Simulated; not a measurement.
Fl, 114 electrons, occupied as [Rn] 5f14 6d10 7p4 (a chosen configuration; the ground configuration is not known).

Method: scalar-relativistic Kohn-Sham, LDA (Slater exchange, VWN5 correlation), spin-polarised, spherical densities, finite nucleus; open shells are filled with parallel spins first (spin-orbit coupling, left out, can overturn this in heavy ions); Fermi nuclear charge, rms radius 6.1 fm (estimated from 0.836 A^(1/3) + 0.57 fm); computed with a radial shooting solver on a logarithmic mesh with Libxc functionals.

Energy parts (eV):
| part | energy |
|---|---|
| total | -1338979.50 |
| kinetic | 1800279.06 |
| electron-nucleus | -3593728.42 |
| Hartree | 473063.16 |
| exchange-correlation | -18593.31 |

Orbitals (lengths in bohr, moments of r in powers of bohr):
1s up: occ. 1; eigenvalue (eV) -201685.9; <r^2> 0.0001319
1s down: occ. 1; eigenvalue (eV) -201685.9; <r^2> 0.0001319
2s up: occ. 1; eigenvalue (eV) -41436.13; <r^2> 0.001913
2s down: occ. 1; eigenvalue (eV) -41436.13; <r^2> 0.001913
2p up: occ. 3; eigenvalue (eV) -30731.37; <r^2> 0.002035
2p down: occ. 3; eigenvalue (eV) -30731.36; <r^2> 0.002035
3s up: occ. 1; eigenvalue (eV) -11159.36; <r^2> 0.01251
3s down: occ. 1; eigenvalue (eV) -11159.35; <r^2> 0.01251
3p up: occ. 3; eigenvalue (eV) -8311.542; <r^2> 0.01527
3p down: occ. 3; eigenvalue (eV) -8311.532; <r^2> 0.01527
3d up: occ. 5; eigenvalue (eV) -6644.949; <r^2> 0.01310
3d down: occ. 5; eigenvalue (eV) -6644.940; <r^2> 0.01310
4s up: occ. 1; eigenvalue (eV) -3220.213; <r^2> 0.05582
4s down: occ. 1; eigenvalue (eV) -3220.201; <r^2> 0.05582
4p up: occ. 3; eigenvalue (eV) -2299.507; <r^2> 0.07167
4p down: occ. 3; eigenvalue (eV) -2299.494; <r^2> 0.07167
4d up: occ. 5; eigenvalue (eV) -1666.427; <r^2> 0.07739
4d down: occ. 5; eigenvalue (eV) -1666.413; <r^2> 0.07739
4f up: occ. 7; eigenvalue (eV) -1087.200; <r^2> 0.06958
4f down: occ. 7; eigenvalue (eV) -1087.187; <r^2> 0.06958
5s up: occ. 1; eigenvalue (eV) -855.5490; <r^2> 0.2134
5s down: occ. 1; eigenvalue (eV) -855.5273; <r^2> 0.2134
5p up: occ. 3; eigenvalue (eV) -546.6696; <r^2> 0.2898
5p down: occ. 3; eigenvalue (eV) -546.6468; <r^2> 0.2898
5d up: occ. 5; eigenvalue (eV) -314.3237; <r^2> 0.3703
5d down: occ. 5; eigenvalue (eV) -314.2951; <r^2> 0.3703
5f up: occ. 7; eigenvalue (eV) -103.0255; <r^2> 0.5240
5f down: occ. 7; eigenvalue (eV) -102.9877; <r^2> 0.5239
6s up: occ. 1; eigenvalue (eV) -167.3243; <r^2> 0.8659
6s down: occ. 1; eigenvalue (eV) -167.2678; <r^2> 0.8659
6p up: occ. 3; eigenvalue (eV) -82.1955; <r^2> 1.360
6p down: occ. 3; eigenvalue (eV) -82.1250; <r^2> 1.358
6d up: occ. 5; eigenvalue (eV) -21.3325; <r^2> 2.652
6d down: occ. 5; eigenvalue (eV) -21.0666; <r^2> 2.610
7s up: occ. 0; eigenvalue (eV) -18.9470; <r^2> 5.003
7s down: occ. 0; eigenvalue (eV) -18.2643; <r^2> 4.926
7p up: occ. 3; eigenvalue (eV) -5.3663; <r^2> 11.77
7p down: occ. 1; eigenvalue (eV) -4.4593; <r^2> 12.36

The highest occupied level is 7p down at -4.459 eV. The configuration is held as typed, so some empty levels lie below it. Summed over all electrons, <r^2> = 99.61 bohr^2, which gives a Langevin (diamagnetic) susceptibility term of -78.9 x 10^-6 cm^3/mol. The spin density at the nucleus is -1.008 e/bohr^3 (1s -2.406, 2s 1.193, 3s 0.558, 4s -0.035, 5s 0.124, 6s -0.442). Spin moment in Bohr magnetons: 2. The electron density at the nucleus is 4.862e+07 e/bohr^3 (large components only).

Time and hardware: the run behind this took 0.5 s (wall time) on one thread of Arm Neoverse N1. The host was shared with other jobs, which can slow a run.
